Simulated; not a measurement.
Caution: the restricted solution is unstable towards spin-unrestricted or complex orbitals, so a lower solution exists and this singlet may not be the ground state.  By single points with B3LYP-D3(BJ)/def2-SVP this is an excited spin state. Its broken-symmetry solution at this geometry lies 0.43 eV above the relaxed state of multiplicity 3.

B3LYP has the VWN-RPA correlation part, as in Gaussian. 

Cartesian coordinates (Å):
```xyz
70

O     -1.0164    -1.0343     1.0334
C     -0.8606     0.9455    -0.9447
C      1.0087    -1.0571    -1.1229
C      1.0092     1.1219     1.0585
C     -1.8028    -1.8318    -0.0075
C     -1.7073    -0.0239    -1.7504
C     -1.8027     0.0059     1.8320
C     -1.7071     1.7503     0.0256
C     -0.0053    -1.8475    -1.8650
C     -0.0046    -1.8271     1.8254
C      0.0526     1.7869    -1.7852
C     -0.0050     1.8633     1.8494
C      1.7474    -1.7768    -0.0222
C      1.8015    -0.0008    -1.8398
C      1.7478     0.0204     1.7769
C      1.8017     1.8396     0.0026
C     -2.6249    -0.8766    -0.8553
C     -2.6247     0.8546     0.8776
C     -0.8735    -2.6800    -0.8795
C     -0.8788    -0.8951    -2.7039
C     -0.8733     0.8770     2.6809
C     -0.8785     2.7030     0.8977
C      0.8427    -2.6584     0.8647
C      0.8429    -0.8673     2.6576
C      0.8979     0.8880    -2.7093
C      0.8981     2.7100    -0.8854
C      2.6166    -0.8604     0.8594
C      2.6473     0.8831    -0.8824
C     -3.5308    -0.0050     0.0052
C     -0.0102    -3.5769    -0.0008
C     -0.0017     0.0054    -3.5867
C     -0.0100    -0.0027     3.5770
C     -0.0014     3.5866    -0.0019
C      3.5270     0.0036    -0.0039
H     -2.4574    -2.4901     0.6105
H     -2.3949     0.5925    -2.3921
H     -2.4572    -0.6127     2.4897
H     -2.3946     2.3927    -0.5901
H      0.4358    -2.6125    -2.5859
H     -0.6195    -2.4863     2.4841
H     -0.5772     2.4450    -2.4426
H      0.4359     2.5835     2.6151
H      2.4689    -2.5162    -0.4965
H      2.5464    -0.4840    -2.5459
H      2.4695     0.4935     2.5169
H      2.5468     2.5454     0.4860
H     -3.2387    -1.5398    -1.5035
H     -3.2384     1.5023     1.5414
H     -1.5786    -3.3046    -1.4744
H     -1.5704    -1.4895    -3.3439
H     -1.5782     1.4714     3.3061
H     -1.5701     3.3424     1.4928
H      1.4914    -3.2659     1.5349
H      1.4915    -1.5382     3.2644
H      1.5323     1.5327    -3.3573
H      1.5325     3.3586    -1.5296
H      3.2377    -1.5152     1.5134
H      3.2896     1.5258    -1.5246
H     -4.1619     0.6404    -0.6394
H     -4.2121    -0.6270     0.6267
H      0.6446    -4.2121    -0.6329
H     -0.6376    -4.2543     0.6203
H      0.6266    -0.6226    -4.2551
H     -0.6448     0.6338    -4.2401
H      0.6449     0.6288     4.2127
H     -0.6373    -0.6243     4.2538
H      0.6269     4.2544     0.6267
H     -0.6446     4.2406    -0.6297
H      4.1853     0.6285     0.6402
H      4.1851    -0.6400    -0.6294
```
Charge 0, spin multiplicity 1.

### Question
What dipole moment, LUMO, fall of the energy when the singlet is solved spin-unrestricted, <S²> of the broken-symmetry singlet and total energy does B3LYP-D3(BJ)/def2-SVP // PBE-D3(BJ)/def2-SVP give?

### Answer

```yaml
dipole_moment: 6.83 D
LUMO: -1.03 eV
fall_of_the_energy_when_the_singlet_is_solved_spin_unrestricted: 0.456 eV
"<S²> of the broken-symmetry singlet": 0.892
total_energy: -1353.4702 Ha
```
